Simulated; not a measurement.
Reactions of CH7BO3Si (`C[SiH2]OB(O)O`).

Calculated with an electronic-structure code (gas phase, PBE0-D4/def2-TZVP geometries, no zero-point term in ΔE). CCSD(T)/CBS adds triple-zeta CCSD(T) − MP2 to the extrapolated MP2 energy (def2 sets, frozen cores). This one scheme is used for every species. DFT in def2-TZVPP. Elements past krypton have def2 core potentials. For Se, Te outer-core shells are correlated without core-valence functions, which leaves a few kJ/mol of doubt a bond. Scalar relativity is left out up to krypton. One conformer a species, not always the lowest.

```tsv
reaction	CCSD(T)/CBS(def2) (eV)
`C[SiH2]OB(O)O` + `CC[SeH]` → `CC[Se]B(O)O` + `C[SiH2]O`	0.76
`C[SiH2]OB(O)O` + `NB(O)F` → `C[SiH2]OB(N)F` + `OB(O)O`	?
`C[SiH2]OB(O)O` + CH₃OH → `CO[SiH2]C` + `OB(O)O`	0.05
`C[SiH2]OB(O)O` + H₂O → `OB(O)O` + `C[SiH2]O`	0.10
`C[SiH2]OB(O)O` + `S[SiH](Cl)Cl` → `C[SiH2]S[SiH](Cl)Cl` + `OB(O)O`	0.25
`C[SiH2]OB(O)O` + `OB(O)O` → `OB(O)OB(O)O` + `C[SiH2]O`	0.18
`C[SiH2]OB(O)O` + `O[SiH2]S[SiH2]F` → `CO[SiH2]S[SiH2]F` + `OB(O)O[SiH3]`	?
`C[SiH2]OB(O)O` + `O[Si](Cl)(Cl)Cl` → `OB(O)O[Si](Cl)(Cl)Cl` + `C[SiH2]O`	0.07
`C[SiH2]OB(O)O` + `CC(C)[TeH]` → `CC(C)[Te]B(O)O` + `C[SiH2]O`	?
`C[SiH2]OB(O)O` + `CCSS` → `CCSSC` + `OB(O)O[SiH3]`	0.50
```

Problem. Fill in the missing values. (Best estimate.)

Solution. Computed: `C[SiH2]OB(O)O` + `NB(O)F` → `C[SiH2]OB(N)F` + `OB(O)O`: -0.08 eV; `C[SiH2]OB(O)O` + `O[SiH2]S[SiH2]F` → `CO[SiH2]S[SiH2]F` + `OB(O)O[SiH3]`: +1.14 eV; `C[SiH2]OB(O)O` + `CC(C)[TeH]` → `CC(C)[Te]B(O)O` + `C[SiH2]O`: +0.91 eV.

Largest T1 diagnostic: 0.012, for `OB(O)OB(O)O`.

Wall times of runs on species here (3 to 16 atoms): PBE0-D4/def2-TZVPP single point (22 runs), 0.2 to 6 s each on 2 to 4 threads, plus one NVIDIA H100 GPU for 7 of the runs; PBE0-D4/def2-TZVP vibrational analysis (15 runs), 0.8 s to 3.9 min each on 2 to 4 threads, plus one NVIDIA H100 GPU for one of the runs. They ran on various AMD EPYC, Arm Neoverse and Intel Xeon processors (where recorded). Some hosts and some GPUs were shared, so the times are rough. The program was a development build.
